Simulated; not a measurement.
Results of a calculation; reference values are marked as such.
Sn3+, 47 electrons, occupied as [Kr] 4d9 5s2 (not the ground configuration). Code: a radial shooting solver on a logarithmic mesh with Libxc functionals. Model: Dirac Kohn-Sham, XLYP, spin-unpolarised, spherical densities, point nucleus; open shells are shared between the two j in proportion to 2j + 1.

X-ray form factor f0, the Fourier transform of the density (f0(0) = 47):

sin(theta)/lambda (1/angstrom),f0 (electrons)
0.05,46.447
0.1,44.903
0.15,42.657
0.2,40.043
0.25,37.331
0.3,34.697
0.4,29.977
0.5,26.138
0.6,23.152
0.8,19.096
1,16.359
1.25,13.480
1.5,10.926
2,7.379

Cost: the run behind this needed 0.14 s on one thread (processor not recorded).
